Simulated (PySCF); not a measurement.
## Where the electron goes

CH8B2GeO.
SMILES with atom numbers: `[BH2:1][CH2:2][BH:3][O:4][GeH3:5]` (hydrogens: H6, H7 on B1; H8, H9 on C2; H10 on B3; H11, H12, H13 on Ge5)

Geometry (PBE0-D3(BJ)/def2-SVP, Å), atoms numbered from 1 in this order:
```
atom  x, y, z in Å
B1    -1.788   -0.067    1.048
C2    -1.241   -0.018   -0.395
B3    -0.115    1.109   -0.353
O4     1.170    0.874   -0.033
Ge5    2.093   -0.590    0.466
H6    -1.319   -0.836    1.860
H7    -2.640    0.706    1.425
H8    -1.999    0.335   -1.113
H9    -0.791   -0.972   -0.712
H10   -0.402    2.263   -0.604
H11    3.190   -0.759   -0.593
H12    1.159   -1.808    0.525
H13    2.673   -0.249    1.844
```

Computed, not measured: PySCF 2.14.0, density-fitted response routines, TDDFT CAM-B3LYP/def2-SVPD, vertical, gas phase, core orbitals frozen in the response. Relativistic effects, spin–orbit coupling among them, are left out although an element past zinc is present.

Kohn–Sham orbitals with the atoms that hold most of them (Löwdin shares over 4%, at most four atoms; ? is withheld):

| orbital | ε (eV) | atoms |
| --- | --- | --- |
| LUMO+2 | 0.84 | Ge5 38%, B3 15%, H11 9%, H13 9% |
| LUMO+1 | 0.65 | Ge5 45%, H12 13%, H13 12%, H11 10% |
| LUMO | ? | B1 40%, C2 16%, B3 14%, H7 8% |
| HOMO | -9.39 | ? |
| HOMO-1 | -10.40 | ? |
| HOMO-2 | -10.65 | O4 30%, Ge5 16%, H11 12%, C2 12% |
| HOMO-3 | -11.19 | Ge5 24%, H13 17%, C2 12%, B1 11% |

(1) Give the leading atoms of the HOMO.

(2) Give the leading atoms of the HOMO-1.

(3) What is the LUMO energy, and the HOMO–LUMO gap?

Results:

(1) O4 (bonded to B and Ge) 29%; C2 (bonded to 2 B and 2 H) 20%; B3 (bonded to C, O and H) 20%; H10 (bonded to B) 14%.

(2) B1 (bonded to C and 2 H) 35%; H7 (bonded to B) 19%; H6 (bonded to B) 17%; C2 (bonded to 2 B and 2 H) 14%. By element: hydrogen 36% or more, boron 35% or more, carbon 14%.

(3) ε(LUMO) = -0.46 eV; the gap is 8.94 eV (0.3284 hartree).

Task: The HOMO–LUMO gap is 8.94 eV. Where does the response calculation put the lowest singlet, and from which orbitals?

Result: S1 is at 5.34 eV (f = 0.021), 3.59 eV below the gap, made of HOMO→LUMO (87%). 

Task: Give energy, strength and leading configuration of S1 and S2, and follow the Löwdin shares of the leading atoms from the occupied to the empty orbital.

Result: 
- S1 (5.34 eV, f 0.021), HOMO→LUMO (87%): O4 29% → at most 9%, C2 20% → 16%, B1 at most 14% → 40%
- S2 (5.73 eV, f 0.0004), HOMO-1→LUMO (94%): B1 35% → 40%, H7 19% → 8%, C2 14% → 16%

Time: 2.2 min; peak memory 1.0 GiB. Hardware: Arm Neoverse V1, one thread, on a shared host.

One conformer stands for the species.
